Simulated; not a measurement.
CH5FGeO, SMILES `FC[O][GeH3]`. Total charge 0; spin multiplicity 1. All single points use the PBE0-D4/def2-TZVP geometry. It is one conformer, not always the lowest.

```xyz
9

F    -1.088   -0.856    1.358
C    -1.175   -0.701   -0.018
O     0.063   -0.665   -0.583
Ge    1.202    0.647   -0.114
H    -1.714   -1.569   -0.408
H    -1.745    0.225   -0.180
H     1.894    0.277    1.203
H     2.188    0.705   -1.283
H     0.376    1.937    0.026
```

(1) What is the dipole moment at r2SCAN/def2-TZVPP? (Estimate.)

(2) And with PBE, B3LYP, ωB97M-V? (Best estimate.)

(3) Give the Mulliken charges with r2SCAN, PBE, B3LYP in def2-TZVPP. (Estimate.)

Results:

(1) The calculation gave: 1.53 D, with components (0.25, 1.25, -0.86) D in this frame, pointing from negative to positive charge.

(2) The program gave: PBE 1.47 D, B3LYP 1.59 D, ωB97M-V 1.61 D.

(3) Computed: 
| atom | r2SCAN | PBE | B3LYP |
| --- | --- | --- | --- |
| F1 | -0.25 | -0.21 | -0.26 |
| C2 | 0.28 | 0.12 | 0.18 |
| O3 | -0.41 | -0.33 | -0.40 |
| Ge4 | 0.32 | 0.27 | 0.31 |
| H5 | 0.05 | 0.10 | 0.10 |
| H6 | 0.04 | 0.07 | 0.08 |
| H7 | -0.01 | 0.00 | 0.00 |
| H8 | -0.01 | 0.00 | 0.00 |
| H9 | -0.02 | -0.02 | -0.01 |

B3LYP here is the variant with VWN-RPA as its local correlation; programs differ in this.

Wall times of runs on this molecule (9 atoms): PBE0-D4/def2-TZVPP single point, 2.2 s; B97M-V/def2-TZVPP single point, 5 s; wB97M-V/def2-TZVPP single point, 6 s; PBE0-D4/def2-TZVP relaxation, 19 s; PBE0-D4/def2-TZVP vibrational analysis, 74 s. They ran on 4 threads of AMD EPYC 7B13. The hosts were shared, and the program was a development build.
